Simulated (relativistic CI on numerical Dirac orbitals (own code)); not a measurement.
## Calculated levels, Fm⁶⁴⁺

Method of calculation: Dirac-Coulomb-Breit CI, KLI orbitals optimised for each configuration, QED by a radiative potential, unscaled Slater integrals (own radial code, finite nucleus).

Configuration list (outside the closed core [Ar] 3d10): 4s²4p⁶, 4s²4p⁵4d, 4s²4p⁵4f, 4s4p⁶4d, 4s4p⁶4f, 4s²4p⁵5s, 4p⁶4d4f, 4s²4p⁵5p, 4s²4p⁵5d, 4s4p⁶5s, 4s²4p⁵5f, 4s²4p⁵5g, 4s4p⁶5p, 4p⁶4f5s, 4s4p⁶5d, 4s²4p⁵6s, 4s4p⁶5f, 4s²4p⁵6p, 4s4p⁶5g, 4s²4p⁵6d, 4s²4p⁵6f, 4p⁶4d², 4p⁵4d³, 4p⁵4d²4f, 4p⁵4d²5s, 4p⁵4d²5p, 4p⁶4f², 4p⁵4d4f², 4p⁵4f³, 4p⁵4f²5s, 4p⁵4f²5p, 4p⁶4d5s, 4p⁵4d4f5s, 4p⁵4d5s², 4p⁵4d5s5p. Double excitations out of closed p, d and f shells are left out; levels of such configurations are missing from the list, as are those of other unlisted configurations, and high levels can miss mixing partners. These lack a partner that the ground configuration has and come out too high: 4s²4p⁵5d, 4s²4p⁵5f, 4s²4p⁵5g, 4s²4p⁵6s, 4s²4p⁵6p.

| No. | Configuration | Term | J | E (Ry) | % | Landé g | Lifetime (s) |
| --- | --- | --- | --- | --- | --- | --- | --- |
| 1 | 4s²4p⁶ | ¹S | 0 | 0.000 | 100 |  |  |
| 2 | 4s²4p⁵4d | ³P° | 0 | 17.960 | 100 |  |  |
| 3 | 4s²4p⁵4d | ³P° | 1 | 18.643 | 64 | 1.139 | 2.80e-11 |
| 4 | 4s²4p⁵4d | ³F° | 3 | 18.813 | 55 | 1.059 | 1.80e-02 |
| 5 | 4s²4p⁵4d | ³D° | 2 | 18.990 | 53 | 1.061 | 1.69e-03 |
| 6 | 4s²4p⁵4d | ³F° | 4 | 25.285 | 100 | 1.240 | 2.55e-07 |
| 7 | 4s²4p⁵4d | ¹D° | 2 | 25.582 | 47 | 1.199 | 2.05e-07 |
| 8 | 4s²4p⁵4d | ³D° | 3 | 26.182 | 70 | 1.226 | 1.90e-07 |
| 9 | 4s²4p⁵4d | ¹P° | 1 | 28.190 | 57 | 1.000 | 2.99e-13 |
| 10 | 4s²4p⁵4f | ³D | 1 | 47.100 | 99 | 0.491 | 8.78e-13 |
| 11 | 4s²4p⁵4f | ³G | 4 | 47.752 | 55 | 1.027 | 7.42e-13 |
| 12 | 4s²4p⁵4f | ³D | 2 | 47.776 | 58 | 0.955 | 7.98e-13 |
| 13 | 4s²4p⁵4f | ³F | 3 | 48.142 | 51 | 0.993 | 7.08e-13 |
| 14 | 4s²4p⁵4f | ³G | 5 | 49.613 | 100 | 1.191 | 1.20e-12 |
| 15 | 4s²4p⁵4f | ¹F | 3 | 49.975 | 45 | 1.130 | 1.23e-12 |
| 16 | 4s²4p⁵4f | ³F | 4 | 50.397 | 71 | 1.169 | 1.15e-12 |
| 17 | 4s²4p⁵4f | ¹D | 2 | 50.464 | 64 | 0.975 | 1.41e-12 |
| 18 | 4s²4p⁵4d | ³F° | 2 | 53.829 | 74 | 0.756 | 7.95e-10 |
| 19 | 4s²4p⁵4d | ³D° | 1 | 56.009 | 45 | 0.831 | 5.93e-14 |
| 20 | 4s²4p⁵4d | ³P° | 2 | 60.819 | 46 | 1.274 | 7.77e-10 |
| 21 | 4s²4p⁵4d | ³F° | 3 | 61.106 | 43 | 1.101 | 6.56e-10 |
| 22 | 4s4p⁶4d | ³D | 1 | 68.649 | 99 | 0.489 | 6.05e-14 |
| 23 | 4s4p⁶4d | ³D | 2 | 69.024 | 68 | 1.100 | 6.36e-14 |
| 24 | 4s4p⁶4d | ³D | 3 | 75.341 | 98 | 1.319 | 6.61e-14 |
| 25 | 4s4p⁶4d | ¹D | 2 | 76.297 | 68 | 1.043 | 6.51e-14 |
| 26 | 4s²4p⁵4f | ³G | 3 | 82.933 | 73 | 0.816 | 7.36e-13 |
| 27 | 4s²4p⁵4f | ³F | 2 | 83.720 | 44 | 0.880 | 6.54e-13 |
| 28 | 4s²4p⁵4f | ³D | 3 | 85.233 | 52 | 1.194 | 7.37e-13 |
| 29 | 4s²4p⁵4f | ³G | 4 | 85.273 | 41 | 1.075 | 1.21e-12 |
| 30 | 4s4p⁶4f | ³F° | 2 | 97.622 | 100 | 0.658 | 6.40e-14 |
| 31 | 4s4p⁶4f | ³F° | 3 | 97.840 | 71 | 1.049 | 6.12e-14 |
| 32 | 4s4p⁶4f | ³F° | 4 | 99.723 | 100 | 1.241 | 6.32e-14 |
| 33 | 4s4p⁶4f | ¹F° | 3 | 100.173 | 71 | 1.016 | 6.41e-14 |
| 34 | 4s²4p⁵5s | ³P° | 2 | 111.195 | 100 | 1.490 | 2.75e-11 |
| 35 | 4s²4p⁵5s | ¹P° | 1 | 111.436 | 66 | 1.157 | 3.73e-14 |
| 36 | 4s²4p⁵5p | ³P | 1 | 117.701 | 49 | 1.504 | 4.67e-14 |
| 37 | 4s²4p⁵5p | ³D | 2 | 117.799 | 50 | 1.155 | 4.68e-14 |
| 38 | 4s²4p⁵5p | ¹P | 1 | 133.604 | 55 | 1.317 | 6.91e-14 |
| 39 | 4s²4p⁵5p | ³D | 3 | 133.614 | 100 | 1.325 | 6.84e-14 |
| 40 | 4s²4p⁵5p | ³P | 2 | 133.984 | 67 | 1.326 | 6.72e-14 |
| 41 | 4s²4p⁵5p | ¹S | 0 | 134.893 | 63 |  | 7.38e-14 |
| 42 | 4p⁶4d² | ³F | 2 | 137.750 | 70 | 0.774 |  |
| 43 | 4p⁶4d² | ³P | 0 | 138.826 | 65 |  |  |
| 44 | 4s²4p⁵5d | ³P° | 0 | 142.842 | 98 |  | 1.56e-13 |
| 45 | 4s²4p⁵5d | ³P° | 1 | 143.196 | 59 | 1.112 | 9.45e-14 |
| 46 | 4s²4p⁵5d | ³F° | 3 | 143.280 | 53 | 1.056 | 1.53e-13 |
| 47 | 4s²4p⁵5d | ³D° | 2 | 143.504 | 54 | 1.066 | 1.49e-13 |
| 48 | 4p⁶4d² | ³F | 3 | 144.485 | 100 | 1.073 |  |
| 49 | 4p⁶4d² | ³P | 2 | 144.959 | 50 | 1.164 |  |
| 50 | 4p⁶4d² | ¹G | 4 | 145.130 | 75 | 1.051 |  |
| 51 | 4p⁶4d² | ³P | 1 | 145.144 | 100 | 1.492 |  |
| 52 | 4s²4p⁵5d | ¹P° | 1 | 146.402 | 48 | 1.094 | 1.50e-14 |
| 53 | 4s²4p⁵5d | ³F° | 4 | 146.408 | 100 | 1.243 | 2.75e-13 |
| 54 | 4s²4p⁵5d | ¹D° | 2 | 146.548 | 48 | 1.199 | 2.66e-13 |
| 55 | 4s²4p⁵5s | ³P° | 0 | 146.733 | 98 |  | 4.09e-12 |
| 56 | 4s²4p⁵5d | ³D° | 3 | 146.768 | 71 | 1.233 | 2.68e-13 |
| 57 | 4s²4p⁵5s | ³P° | 1 | 146.952 | 50 | 1.276 | 4.33e-13 |
| 58 | 4p⁶4d² | ³F | 4 | 151.595 | 75 | 1.179 |  |
| 59 | 4p⁶4d² | ¹D | 2 | 152.002 | 48 | 1.198 |  |
| 60 | 4p⁶4d² | ¹S | 0 | 153.099 | 65 |  |  |
| 61 | 4s²4p⁵5p | ³D | 1 | 153.118 | 72 | 0.652 | 4.57e-14 |
| 62 | 4s²4p⁵5p | ³P | 0 | 154.104 | 63 |  | 4.93e-14 |
| 63 | 4p⁵4d³ | ³D° | 2 | 155.755 | 28 | 1.083 |  |
| 64 | 4s²4p⁵5f | ³D | 1 | 155.972 | 98 | 0.501 | 1.80e-14 |
| 65 | 4p⁵4d³ | ⁵D° | 1 | 156.085 | 24 | 1.030 |  |
| 66 | 4s²4p⁵5f | ³G | 4 | 156.162 | 53 | 1.026 | 1.83e-14 |
| 67 | 4p⁵4d³ | ³P° | 0 | 156.164 | 50 |  |  |
| 68 | 4s²4p⁵5f | ³D | 2 | 156.248 | 55 | 0.946 | 1.80e-14 |
| 69 | 4p⁵4d³ | ³F° | 3 | 156.319 | 26 | 1.059 |  |
| 70 | 4s²4p⁵5f | ³F | 3 | 156.445 | 52 | 0.997 | 1.82e-14 |

Energies count from the lowest computed level; ° marks odd parity; lifetimes are radiative, by E1, M1, E2, M2, E3 decay to levels of this space only; some are left blank where a channel outside the calculation adds to the decay or the decay crosses a small, uncertain gap.

The mean weight of the leading LS term, summed over parents, in these 70 levels is 67 %, and that of the leading jj configuration (from the same eigenvectors) 98 %, so jj coupling describes them better and the LS labels are nominal.

At this charge energies of transitions that change n are usually good to better than 1 %, and those within a shell (Δn = 0) to a few per cent.

LS names give the leading component of a level, which can be under half, so a name can repeat, a term be missing and a line seem to break the LS rules.

Timing: the run behind this took 4.5 s on one thread of Arm Neoverse V2. The host was shared with other jobs, which can slow a run.
